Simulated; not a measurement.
Reactions of C2H8OSi2 (`OC[SiH]1C[SiH2]1`).

Isolated molecules relaxed with PBE0-D4/def2-TZVP; ΔE leaves out vibrations. CCSD(T)/CBS is the MP2 limit (def2-TZVPP, def2-QZVPP) plus CCSD(T) − MP2 in def2-TZVPP, frozen cores. This one scheme is used for every species. DFT in def2-TZVPP. For Se outer-core shells are correlated without core-valence functions, which leaves a few kJ/mol of doubt a bond. Scalar relativity is left out up to krypton. One conformer a species, not always the lowest. Close contacts that the SMILES don't draw, and that count in the energies: H···Si 1.64 Å in `OC[SiH]1C[SiH2]1`; Al···S 2.52 Å in `C[SiH](S)[SiH2][AlH2]`; H···Al 1.99 Å in `[AlH2][SiH2][SiH]1C[SiH2]1`.

| reaction | PBE-D4 (kcal/mol) | B2PLYP (kcal/mol) | HF/CBS(def2) (kcal/mol) | ωB97X-V (kcal/mol) |
| --- | --- | --- | --- | --- |
| `OC[SiH]1C[SiH2]1` + `C[SiH](S)[SiH2][AlH2]` → `[AlH2][SiH2][SiH]1C[SiH2]1` + `C[SiH](S)CO` | -1.8 | -4.3 | -8.1 | -5.7 |
| `OC[SiH]1C[SiH2]1` + H₂Se → `[SeH][SiH]1C[SiH2]1` + CH₃OH | -22.7 | -26.0 | -31.9 | -26.7 |
| `OC[SiH]1C[SiH2]1` → `CC[Si]O[SiH3]` | -51.0 | -64.9 | -79.1 | -61.9 |
| `OC[SiH]1C[SiH2]1` → `COC1[SiH2][SiH2]1` | 15.5 | 13.4 | 8.0 | 11.6 |
| `OC[SiH]1C[SiH2]1` + `FBBCl` → `ClB[SiH]1C[SiH2]1` + `OCBF` | -19.4 | -19.5 | -20.0 | -20.1 |
| `OC[SiH]1C[SiH2]1` → `C=C([SiH3])[SiH2]O` | -39.8 | -53.8 | -68.7 | -50.7 |

**Question.** Give the CCSD(T)/CBS values in the same order. (Estimate.)

**Answer.** The calculation gave: -4.8, -26.2, -63.4, 14.7, -19.5, -52.7 kcal/mol.

Largest T1 diagnostic: 0.015, for `ClB[SiH]1C[SiH2]1`.

Wall-clock times of runs on species here (3 to 14 atoms): PBE-D4/def2-TZVPP single point (13 runs), 0.7 to 3.8 s each on 2 to 4 threads; CCSD(T)/def2-TZVPP single point (13 runs), 1.4 s to 14 min each on 2 to 4 threads, plus one NVIDIA H100 GPU for one of the runs. They ran on various AMD EPYC, Arm Neoverse and Intel Xeon processors (where recorded). Some hosts and some GPUs were shared, and the program was a development build.
